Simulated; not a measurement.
Reaction (redistribution): `Cl[SiH2]B1CN1` + `N#[C][InH2]` → `N#C[SiH2]Cl` + `[InH2][B]1CN1`

Isolated molecules relaxed with PBE0-D4/def2-TZVP; ΔE leaves out vibrations. CCSD(T)/CBS adds triple-zeta CCSD(T) − MP2 to the extrapolated MP2 energy (def2 sets, frozen cores). Functionals use def2-TZVPP. Elements past krypton have def2 core potentials. For In outer-core shells are correlated without core-valence functions, which leaves a few kJ/mol of doubt a bond. One conformer a species, not always the lowest.

`Cl[SiH2]B1CN1`:

Cartesian coordinates in Å:
```
Cl 1.501 -1.940 1.865
Si 0.388 -0.204 1.748
B -0.137 0.086 -0.143
C 0.137 0.169 -1.689
N -1.127 0.395 -0.997
H 1.237 0.911 2.238
H -0.767 -0.363 2.668
H 0.211 -0.734 -2.292
H 0.618 1.040 -2.131
H -2.062 0.638 -1.267
```

`N#[C][InH2]`:

Cartesian coordinates in Å:
```
N 1.451 2.019 -0.002
C 0.777 1.081 -0.001
In -0.470 -0.653 0.001
H -0.118 -1.770 1.238
H -1.641 -0.677 -1.236
```

`N#C[SiH2]Cl`:

Cartesian coordinates in Å:
```
N 0.537 2.233 0.848
C 0.272 1.175 0.478
Si -0.165 -0.527 -0.086
Cl 0.411 -0.724 -2.027
H -1.628 -0.674 0.026
H 0.572 -1.483 0.761
```

`[InH2][B]1CN1`:

Cartesian coordinates in Å:
```
In -0.795 -1.487 -1.340
B -0.066 0.035 0.095
C 1.017 1.069 0.617
N -0.270 0.762 1.210
H -0.442 -3.169 -1.148
H -1.694 -1.057 -2.754
H 1.903 0.729 1.152
H 1.128 2.047 0.151
H -0.781 1.071 2.016
```

| level | ΔE (kcal/mol) |
| --- | --- |
| r2SCAN | 1.1 |
| CCSD/def2-SVP | 2.6 |

Q: What does CCSD(T)/CBS give? (An estimate is asked.)

A: Computed: +1.1 kcal/mol. The listed levels differ from it by 0.0, 1.5 kcal/mol.

Largest T1 diagnostic among the species: 0.015.

In def2-TZVPP, CCSD(T) changes the Hartree–Fock value by −2.1 kcal/mol (the triples alone add −0.1 kcal/mol) and MP2 changes it by −3.5 kcal/mol. Leaving LDA and LC-ωPBE aside and taking each functional with its dispersion term where it has one, the values, not all of them listed here, spread over 1.3 kcal/mol, from r2SCAN-D4 to ωB97X-V. LDA lies −1.3 kcal/mol from PBE without D4. At CCSD(T), def2-SVP lies +1.4 kcal/mol from the extrapolated value and def2-TZVPP +0.4 kcal/mol.

CCSD(T)/CBS has its own doubt, a few kJ/mol and more with outer-core shells, so smaller differences from it don't rank the levels.

Wall-clock times of runs on species here (5 to 10 atoms): PBE0-D4/def2-TZVPP single point (4 runs), 1.4 to 3.1 s each; CCSD(T)/def2-SVP single point (4 runs), 1.4 to 6 s each; r2SCAN-D4/def2-TZVPP single point (4 runs), 2.2 to 5.5 s each; wB97X-V/def2-TZVPP single point (4 runs), 3.8 to 9.5 s each; CCSD(T)/def2-TZVPP single point (4 runs), 12 s to 2.1 min each; PBE0-D4/def2-TZVP vibrational analysis (4 runs), 37 s to 2.4 min each. They ran on 2 to 4 threads of Arm Neoverse V1 or Arm Neoverse V2 (where recorded). Some hosts were shared, and the program was a development build.
